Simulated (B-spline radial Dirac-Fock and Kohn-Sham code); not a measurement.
## X-ray lines that fill the M3 vacancy in Md³⁺

System: Md³⁺, [Rn] 5f10 7s2 (an excited configuration).

Method: a relativistic independent-particle model: LDA orbitals of the hole state, radiative multipoles to third order, Auger rates from the Coulomb interaction with a continuum orbital, Dirac-Fock energies. Computed with a radial atomic solver.

```
      line  multipole  energy (eV)  rate (s⁻¹)  share (%)
     M3-M4         E1        671.1    2.97e+11     0.0792
     M3-M5         E1        943.8    8.04e+12       2.14
     M3-N1         E1       3532.7    6.00e+13       16.0
     M3-N2         E2       3736.5    2.27e+11     0.0606
     M3-N3         E2       4134.2    1.96e+11     0.0522
     M3-N4         E1       4453.1    2.71e+13       7.22
Mγ (M3-N5)         E1       4523.3    1.98e+14       52.7
     M3-N6         E2       4944.9    6.00e+11      0.160
     M3-N7         E2       4963.9    3.58e+12      0.955
     M3-O1         E1       5088.3    1.62e+13       4.31
     M3-O3         E2       5277.3    5.99e+10     0.0160
     M3-O4         E1       5405.9    6.63e+12       1.77
     M3-O5         E1       5421.3    4.98e+13       13.3
     M3-P1         E1       5505.7    3.53e+12      0.943
     M3-O7         E2       5565.7    2.64e+11     0.0705
     M3-Q1         E1       5590.2    7.18e+11      0.192
```

The listed lines hold 100.0 % of the radiative rate. The radiative width is 0.247 eV in the length form and 0.246 eV in the velocity form; the two differ because the transition energies are not eigenvalue differences of the potential that gave the orbitals.
